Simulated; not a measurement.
**Four-centre ligand exchange**

Start structure (AlNH4Cl2O, singlet), relaxed at PBE0-D4/def2-TZVP:

```
9
angstrom
Al -0.4283 -0.6056 0.0790
N -0.8331 1.1383 -0.0359
Cl -1.2043 -1.9235 -1.3666
Cl -0.0790 -1.3813 2.0258
H 1.4627 0.6323 -0.4523
O 1.4405 -0.3395 -0.4549
H -1.4338 1.4778 -0.7723
H -1.0163 1.6716 0.8011
H 2.0914 -0.6703 0.1761
```

The step: AlNH₂Cl₂ ([NH2][Al]([Cl])[Cl]) + H₂O → AlHCl₂O ([OH][Al]([Cl])[Cl]) + NH₃ (still joined by a long Al–N bond); bonds formed: N2–H5; dative contacts that become bonds: Al1–O6; bonds broken: H5–O6; bonds weakened to dative contacts: Al1–N2. Program: an electronic-structure code. Basis: def2-TZVPP and def2-QZVPP. Cores are frozen in the correlated methods. Extrapolation: Hartree–Fock as exp(−7.88 √X), correlation as X^−2.97. Energies below are by CCSD(T) at an estimated basis limit (MP2 extrapolated from triple and quadruple zeta, plus CCSD(T) − MP2 in triple zeta).

Question: What are the electronic barrier and the energy of the step, from the start structure to the end structure? (To be estimated.)

Answer: Computed: Barrier 5.64 kcal/mol; step energy -22.88 kcal/mol (downhill); reverse barrier, their difference, 28.52 kcal/mol. Barrier and step energy count from the start structure, the reverse barrier from the end structure.

The saddle point: One imaginary mode of 794i cm⁻¹.
```
  pair  start (Å)  saddle (Å)  end (Å)
Al1–O6       1.96        1.88     1.70
 N2–H5       2.39        1.46     1.02
Al1–N2       1.79        1.87     2.00
 H5–O6       0.97        1.13     2.56
```

Zero-point energy (harmonic, PBE0-D4): ZPE is 34.31 kcal/mol at the start and 32.62 kcal/mol at the saddle, so the barrier goes from 5.64 to 3.96 kcal/mol.

First-order rate constant out of the start structure at 898 K by transition-state theory, with harmonic vibrational free energies alone and no tunnelling: ΔA‡ = 8.86 kcal/mol, so k = (kB T/h) exp(−ΔA‡/kB T) ≈ 10^11 s⁻¹ (an order of magnitude at best: rotation, the number of equivalent paths and anharmonicity are left out).

No T1 diagnostic of these runs exceeds 0.009.

The step is the kind of ligand exchange by which a precursor binds to a hydroxyl group, or is hydrolysed, in atomic layer deposition of oxides.

Labels in which every atom is bracketed show which atoms are joined, not bond orders.

For scale, one of the runs: CCSD(T)/def2-TZVPP, 244 basis functions (an equivalent command: `dft run in.yaml --threads 4`). Hardware: 4 CPU threads, shared host. Wall time 2.3 min; peak host memory 4.6 GiB.
